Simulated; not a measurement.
C$_{2}$H$_{2}$ClFSi (`FC1=C(Cl)[SiH2]1`). Charge 0, multiplicity 1.

| atom | x (Å) | y (Å) | z (Å) |
| --- | --- | --- | --- |
| F1 | -1.8882 | 1.2351 | 0.3620 |
| C2 | -0.7996 | 0.5266 | 0.1569 |
| C3 | 0.4164 | 0.4636 | 0.6800 |
| Cl4 | 1.3088 | 1.2280 | 1.9007 |
| Si5 | 0.1883 | -0.7405 | -0.6735 |
| H6 | -0.0022 | -2.1876 | -0.4080 |
| H7 | 0.7765 | -0.5252 | -2.0182 |

(1) What are the harmonic wavenumbers in cm⁻¹ at PBE0-D4/def2-TZVP (finite differences of forces, unscaled)? (Best estimate.)

(2) Is this a minimum?

(3) Give the ideal-gas thermochemistry at 298.15 K and 1 bar (rigid rotor, harmonic oscillator; point group Cs, symmetry number 1).

(4) Rotational constants (cm⁻¹)?

## Answers

(1) The program gave: 179, 218, 318, 471, 550, 592, 658, 693, 770, 936, 990, 1209, 1749, 2229, 2238.

(2) Yes, all 15 modes are real.

(3) Zero-point energy 82.5 kJ/mol; H(298) − E = 99.2 kJ/mol; entropy 318.0 J/(mol·K), of which translation 167.3, rotation 115.0, vibration 35.7; G(298) − E = 4.4 kJ/mol.

(4) 0.1416, 0.07661, 0.05061.

Wall times of runs on this molecule (7 atoms): PBE0-D4/def2-TZVP relaxation, 32 s; PBE0-D4/def2-TZVP vibrational analysis, 2.3 min. They ran on 2 threads of Arm Neoverse V1. The hosts were shared, and the program was a development build.
